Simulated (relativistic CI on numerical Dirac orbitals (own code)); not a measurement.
**Calculated levels, Cn¹²⁺**

Method of calculation: Dirac-Coulomb-Breit CI, separate exchange-only KLI orbitals for each configuration, QED by a radiative potential, unscaled Slater integrals (own radial code, finite nucleus).

CI space (outside the closed core [Xe] 4f14 5d10): 5f14.6s2.6p6, 5f14.6s2.6p5.6d, 5f14.6s2.6p5.6f, 5f13.6s2.6p6.6d, 5f14.6s.6p6.6d, 5f14.6s2.6p5.7s, 5f13.6s2.6p6.5g, 5f13.6s2.6p6.7s, 5f14.6s2.6p5.6g, 5f14.6s2.6p5.7p, 5f14.6s.6p6.6f, 5f13.6s2.6p6.7p, 5f13.6s2.6p6.6f, 5f14.6s2.6p5.5g, 5f14.6s2.6p5.7d, 5f14.6s.6p6.6g, 5f14.6s2.6p5.8s, 5f14.6p6.6d2, 5f14.6p5.6d3, 5f14.6p5.6d2.6f, 5f13.6p6.6d3, 5f14.6p5.6d2.7s, 5f13.6p6.5g.6d2. Double excitations out of closed p, d and f shells are left out; levels of such configurations are missing from the list, as are those of other unlisted configurations, and high levels can miss mixing partners. Some configurations lack a partner that the ground configuration has and come out too high, among them 5f13.6s2.6p6.7s, 5f14.6s2.6p5.6g, 5f14.6s2.6p5.7p, 5f13.6s2.6p6.7p, 5f13.6s2.6p6.6f.

| No. | Configuration | Term | J | E (cm⁻¹) | % | Next component (%) | Lifetime (s) | jj configuration (%) |
| --- | --- | --- | --- | --- | --- | --- | --- | --- |
| 1 | 5f14.6s2.6p6 | 1S | 0 | 0 | 100 |  |  | closed (100) |
| 2 | 5f14.6s2.6p5.6d | 3P° | 0 | 400059 | 100 |  |  | 6p3/2^3 6d3/2 (100) |
| 3 | 5f14.6s2.6p5.6d | 3P° | 1 | 413146 | 75 | 25 3D° | 3.41e-09 | 6p3/2^3 6d3/2 (91) |
| 4 | 5f14.6s2.6p5.6d | 3F° | 3 | 423520 | 57 | 34 1F° | 2.05e-01 | 6p3/2^3 6d3/2 (99) |
| 5 | 5f14.6s2.6p5.6d | 3D° | 2 | 427502 | 55 | 18 3F° | 2.93e-02 | 6p3/2^3 6d3/2 (98) |
| 6 | 5f14.6s2.6p5.6d | 3F° | 4 | 456825 | 100 |  | 2.38e-03 | 6p3/2^3 6d5/2 (100) |
| 7 | 5f14.6s2.6p5.6d | 1D° | 2 | 464433 | 51 | 39 3P° | 6.55e-04 | 6p3/2^3 6d5/2 (98) |
| 8 | 5f14.6s2.6p5.6d | 3D° | 3 | 480246 | 68 | 31 1F° | 6.03e-04 | 6p3/2^3 6d5/2 (100) |
| 9 | 5f14.6s2.6p5.6d | 1P° | 1 | 518532 | 55 | 30 3D° | 5.75e-12 | 6p3/2^3 6d5/2 (87) |
| 10 | 5f14.6s2.6p5.7s | 3P° | 2 | 625781 | 96 | 3 5f13.6s2.6p6.6d 3P° | 1.10e-05 | 6p3/2^3 7s (96) |
| 11 | 5f14.6s2.6p5.7s | 1P° | 1 | 636480 | 64 | 33 3P° | 8.01e-12 | 6p3/2^3 7s (98) |
| 12 | 5f13.6s2.6p6.6d | 3P° | 2 | 656050 | 68 | 23 3D° | 4.05e-05 | 5f7/2^7 6d3/2 (94) |
| 13 | 5f13.6s2.6p6.6d | 3H° | 5 | 663165 | 52 | 41 1H° | 1.52e-04 | 5f7/2^7 6d3/2 (99) |
| 14 | 5f13.6s2.6p6.6d | 3F° | 3 | 670455 | 42 | 42 3D° | 8.80e-05 | 5f7/2^7 6d3/2 (99) |
| 15 | 5f13.6s2.6p6.6d | 3G° | 4 | 674175 | 44 | 27 3F° | 1.06e-04 | 5f7/2^7 6d3/2 (99) |
| 16 | 5f13.6s2.6p6.6d | 3P° | 1 | 705178 | 67 | 31 3D° | 3.77e-10 | 5f7/2^7 6d5/2 (55) |
| 17 | 5f13.6s2.6p6.6d | 3H° | 6 | 705806 | 100 |  | 1.28e-04 | 5f7/2^7 6d5/2 (100) |
| 18 | 5f13.6s2.6p6.6d | 1D° | 2 | 709005 | 38 | 22 3P° | 8.44e-05 | 5f7/2^7 6d5/2 (94) |
| 19 | 5f13.6s2.6p6.6d | 3H° | 4 | 711748 | 81 | 17 3F° | 1.50e-04 | 5f5/2^5 5f7/2^8 6d3/2 (85) |
| 20 | 5f13.6s2.6p6.6d | 3D° | 3 | 717827 | 49 | 30 1F° | 8.45e-05 | 5f7/2^7 6d5/2 (96) |
| 21 | 5f13.6s2.6p6.6d | 1D° | 2 | 718003 | 49 | 45 3F° | 8.19e-05 | 5f5/2^5 5f7/2^8 6d3/2 (96) |
| 22 | 5f13.6s2.6p6.6d | 3F° | 4 | 719002 | 47 | 45 1G° | 9.80e-05 | 5f7/2^7 6d5/2 (85) |
| 23 | 5f13.6s2.6p6.6d | 3G° | 5 | 720369 | 83 | 17 1H° | 1.01e-04 | 5f7/2^7 6d5/2 (99) |
| 24 | 5f13.6s2.6p6.6d | 3G° | 3 | 727522 | 59 | 39 1F° | 1.49e-04 | 5f5/2^5 5f7/2^8 6d3/2 (97) |
| 25 | 5f13.6s2.6p6.6d | 1P° | 1 | 738065 | 84 | 11 3D° | 4.26e-12 | 5f5/2^5 5f7/2^8 6d3/2 (56) |
| 26 | 5f13.6s2.6p6.6d | 3P° | 0 | 746097 | 100 |  | 1.23e-04 | 5f5/2^5 5f7/2^8 6d5/2 (100) |
| 27 | 5f14.6s2.6p5.7p | 3P | 1 | 755392 | 48 | 34 3S | 1.84e-11 | 6p3/2^3 7p1/2 (100) |
| 28 | 5f13.6s2.6p6.6d | 3D° | 1 | 756950 | 58 | 32 3P° | 7.43e-11 | 5f5/2^5 5f7/2^8 6d5/2 (94) |
| 29 | 5f14.6s2.6p5.7p | 3D | 2 | 757924 | 50 | 34 1D | 1.94e-11 | 6p3/2^3 7p1/2 (100) |
| 30 | 5f13.6s2.6p6.6d | 3H° | 5 | 759961 | 48 | 43 1H° | 1.35e-04 | 5f5/2^5 5f7/2^8 6d5/2 (99) |
| 31 | 5f13.6s2.6p6.6d | 3D° | 2 | 762859 | 50 | 34 3F° | 5.84e-05 | 5f5/2^5 5f7/2^8 6d5/2 (98) |
| 32 | 5f13.6s2.6p6.6d | 3F° | 3 | 768564 | 47 | 24 3G° | 8.28e-05 | 5f5/2^5 5f7/2^8 6d5/2 (99) |
| 33 | 5f13.6s2.6p6.6d | 3G° | 4 | 771105 | 53 | 32 1G° | 1.13e-04 | 5f5/2^5 5f7/2^8 6d5/2 (99) |
| 34 | 5f14.6s2.6p5.6d | 3F° | 2 | 838114 | 71 | 21 1D° | 4.79e-07 | 6p1/2 6p3/2^4 6d3/2 (98) |
| 35 | 5f14.6s2.6p5.6d | 3D° | 1 | 874172 | 42 | 42 1P° | 1.64e-12 | 6p1/2 6p3/2^4 6d3/2 (94) |
| 36 | 5f13.6s2.6p6.7s | 3F° | 4 | 880515 | 100 |  | 8.31e-06 | 5f7/2^7 7s (100) |
| 37 | 5f13.6s2.6p6.7s | 1F° | 3 | 882038 | 55 | 45 3F° | 1.78e-06 | 5f7/2^7 7s (100) |
| 38 | 5f14.6s2.6p5.7p | 3D | 3 | 883712 | 99 | 1 5f14.6s2.6p5.6f 3D | 1.11e-11 | 6p3/2^3 7p3/2 (99) |
| 39 | 5f14.6s2.6p5.7p | 1P | 1 | 884462 | 56 | 34 3S | 1.13e-11 | 6p3/2^3 7p3/2 (99) |
| 40 | 5f14.6s2.6p5.6d | 3P° | 2 | 885322 | 44 | 38 3D° | 1.69e-07 | 6p1/2 6p3/2^4 6d5/2 (99) |
| 41 | 5f14.6s2.6p5.6d | 3F° | 3 | 889332 | 41 | 34 1F° | 2.04e-07 | 6p1/2 6p3/2^4 6d5/2 (98) |
| 42 | 5f14.6s2.6p5.7p | 3P | 2 | 892681 | 67 | 33 1D | 1.17e-11 | 6p3/2^3 7p3/2 (99) |
| 43 | 5f14.6s2.6p5.7p | 1S | 0 | 903442 | 64 | 36 3P | 1.31e-11 | 6p3/2^3 7p3/2 (99) |
| 44 | 5f14.6s2.6p5.6f | 3D | 1 | 912069 | 98 | 1 5f14.6s.6p6.6d 3D | 6.75e-12 | 6p3/2^3 6f5/2 (98) |
| 45 | 5f14.6s2.6p5.6f | 3D | 2 | 920969 | 76 | 21 3F | 6.61e-12 | 6p3/2^3 6f5/2 (69) |
| 46 | 5f14.6s2.6p5.6f | 3G | 4 | 925272 | 54 | 42 1G | 5.84e-12 | 6p3/2^3 6f5/2 (100) |
| 47 | 5f14.6s2.6p5.6f | 3G | 5 | 928003 | 100 |  | 6.45e-12 | 6p3/2^3 6f7/2 (100) |
| 48 | 5f14.6s2.6p5.6f | 3F | 3 | 931310 | 59 | 31 3D | 6.15e-12 | 6p3/2^3 6f5/2 (61) |
| 49 | 5f13.6s2.6p6.7s | 3F° | 2 | 931469 | 100 |  | 1.50e-06 | 5f5/2^5 5f7/2^8 7s (100) |
| 50 | 5f13.6s2.6p6.7s | 3F° | 3 | 932955 | 54 | 45 1F° | 5.82e-07 | 5f5/2^5 5f7/2^8 7s (99) |
| 51 | 5f14.6s2.6p5.6f | 1F | 3 | 935123 | 64 | 18 3G | 6.24e-12 | 6p3/2^3 6f7/2 (61) |
| 52 | 5f14.6s2.6p5.6f | 3F | 4 | 941150 | 70 | 25 1G | 6.51e-12 | 6p3/2^3 6f7/2 (100) |
| 53 | 5f14.6s2.6p5.6f | 1D | 2 | 945052 | 63 | 34 3F | 7.79e-12 | 6p3/2^3 6f7/2 (69) |
| 54 | 5f13.6s2.6p6.7p | 3D | 3 | 1010249 | 58 | 28 3F | 1.79e-11 | 5f7/2^7 7p1/2 (100) |
| 55 | 5f13.6s2.6p6.7p | 3G | 4 | 1011261 | 43 | 34 1G | 1.78e-11 | 5f7/2^7 7p1/2 (100) |
| 56 | 5f14.6s2.6p5.7s | 3P° | 0 | 1048230 | 75 | 25 5f14.6s2.6p5.7d 3P° | 7.23e-11 | 6p1/2 6p3/2^4 7s (75) |
| 57 | 5f14.6s2.6p5.7s | 3P° | 1 | 1052497 | 59 | 31 1P° | 1.38e-11 | 6p1/2 6p3/2^4 7s (90) |
| 58 | 5f14.6s2.6p5.5g | 3F° | 2 | 1056788 | 99 | 1 5f14.6s2.6p5.6d 3F° | 2.23e-10 | 6p3/2^3 5g7/2 (99) |
| 59 | 5f14.6s2.6p5.7d | 3P° | 0 | 1059552 | 75 | 25 5f14.6s2.6p5.7s 3P° | 2.23e-11 | 6p3/2^3 7d3/2 (75) |
| 60 | 5f14.6s2.6p5.5g | 3F° | 3 | 1060612 | 48 | 19 5f14.6s2.6p5.7d 3F° | 4.76e-11 | 6p3/2^3 5g9/2 (42) |
| 61 | 5f13.6s2.6p6.7p | 3G | 3 | 1060897 | 75 | 17 1F | 1.79e-11 | 5f5/2^5 5f7/2^8 7p1/2 (100) |
| 62 | 5f14.6s2.6p5.5g | 3H° | 6 | 1061018 | 100 |  | 2.68e-10 | 6p3/2^3 5g9/2 (100) |
| 63 | 5f14.6s2.6p5.7d | 3P° | 1 | 1062814 | 61 | 28 3D° | 1.57e-11 | 6p3/2^3 7d3/2 (87) |
| 64 | 5f13.6s2.6p6.7p | 3F | 2 | 1063074 | 42 | 34 1D | 1.81e-11 | 5f5/2^5 5f7/2^8 7p1/2 (100) |
| 65 | 5f14.6s2.6p5.7d | 3F° | 3 | 1065071 | 33 | 29 5f14.6s2.6p5.5g 3F° | 2.63e-11 | 6p3/2^3 7d3/2 (62) |
| 66 | 5f14.6s2.6p5.5g | 3H° | 5 | 1066211 | 56 | 41 1H° | 2.25e-10 | 6p3/2^3 5g7/2 (100) |
| 67 | 5f14.6s2.6p5.7d | 3D° | 2 | 1067476 | 56 | 17 3F° | 1.82e-11 | 6p3/2^3 7d3/2 (98) |
| 68 | 5f14.6s2.6p5.5g | 3F° | 4 | 1070249 | 43 | 29 3G° | 2.23e-10 | 6p3/2^3 5g9/2 (93) |
| 69 | 5f14.6s2.6p5.5g | 1G° | 4 | 1076779 | 38 | 33 3G° | 2.06e-10 | 6p3/2^3 5g7/2 (96) |
| 70 | 5f14.6s2.6p5.5g | 3G° | 5 | 1077881 | 69 | 25 1H° | 2.33e-10 | 6p3/2^3 5g9/2 (100) |

Energies count from the lowest computed level; ° marks odd parity; lifetimes are radiative, by E1, M1, E2, M2, E3 decay to levels of this space only; some are left blank where a channel outside the calculation adds to the decay or the decay crosses a small, uncertain gap. Filled j subshells are mostly left out of the jj labels.

The mean weight of the leading LS term, summed over parents, in these 70 levels is 65 %, and that of the leading jj configuration (from the same eigenvectors) 92 %, so jj coupling describes them better and the LS labels are nominal.

At this charge transitions that keep the count of f electrons are usually good to a few per cent. Levels and lines within the n = 5 or 6 shells can be off by up to 10 % or somewhat more, and those that change n by about 2 %, since core polarisation is missing. Levels that differ in their count of f electrons can be misplaced by several ten thousand cm⁻¹, since the correlation energy of f electrons is missing or only estimated; rates across such gaps can be off by orders of magnitude.

LS names give the leading component of a level, which can be under half, so a name can repeat, a term be missing and a line seem to break the LS rules.

The calculation behind this took 3.7 s of wall time on one thread of Arm Neoverse V2. The host was shared with other jobs.
